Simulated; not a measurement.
## Energy profile

The step: CH₆BN ([BH2][NH][CH3]) + NH₃ → BNH₄ ([BH2][NH2]) + CH₅N ([CH3][NH2]) (still joined by a long B–N bond); bonds formed: N2–H6; dative contacts that become bonds: B1–N7; bonds broken: H6–N7; bonds weakened to dative contacts: B1–N2 (atoms numbered as in the saddle structure below).

B1  (-0.171, 0.813, 0.675)
N2  (0.592, -0.465, 0.107)
C3  (-0.126, -1.721, -0.026)
H4  (0.465, 1.373, 1.537)
H5  (-1.318, 0.560, 0.960)
H6  (0.512, 0.448, -0.855)
N7  (-0.062, 1.584, -0.728)
H8  (1.505, -0.611, 0.516)
H9  (-0.393, -2.149, 0.945)
H10  (-1.056, -1.546, -0.571)
H11  (0.460, -2.457, -0.582)
H12  (0.514, 2.414, -0.751)
H13  (-0.923, 1.757, -1.227)
(Å)

Electronic energies by CCSD(T) at an estimated basis limit (MP2 extrapolated from triple and quadruple zeta, plus CCSD(T) − MP2 in triple zeta), on PBE0-D4/def2-TZVP structures; CH9BN2, closed shell; no counterpoise correction. Basis: def2-TZVPP and def2-QZVPP; cores frozen in the correlated methods. Extrapolation: Hartree–Fock as exp(−7.88 √X), correlation as X^−2.97.

(1) Give the profile in kJ/mol, counted from the separated reactants. (An estimate is asked for; the value comes from the calculation.)

The T1 diagnostic stays at or below 0.013.

Results:

(1) Computed:
| point | kJ/mol |
| --- | --- |
| separated: CH6BN (linked as [BH2][NH][CH3]; B1, N2, C3, H4, H5, H8, H9, H10, H11; singlet) + NH3 (H6, N7, H12, H13; singlet) | 0.0 |
| start structure | -7.1 |
| saddle | 65.0 |
| end structure | -26.3 |
| separated: BNH4 (linked as [BH2][NH2]; B1, H4, H5, N7, H12, H13; singlet) + CH5N (linked as [CH3][NH2]; N2, C3, H6, H8, H9, H10, H11; singlet) | 13.8 |

For scale, one of the runs: CCSD(T)/def2-TZVPP, 250 basis functions (an equivalent command: `dft run in.yaml --threads 4`). Time: 120 s of wall clock on 4 CPU threads; the host was shared. Peak host memory: 5.6 GiB.
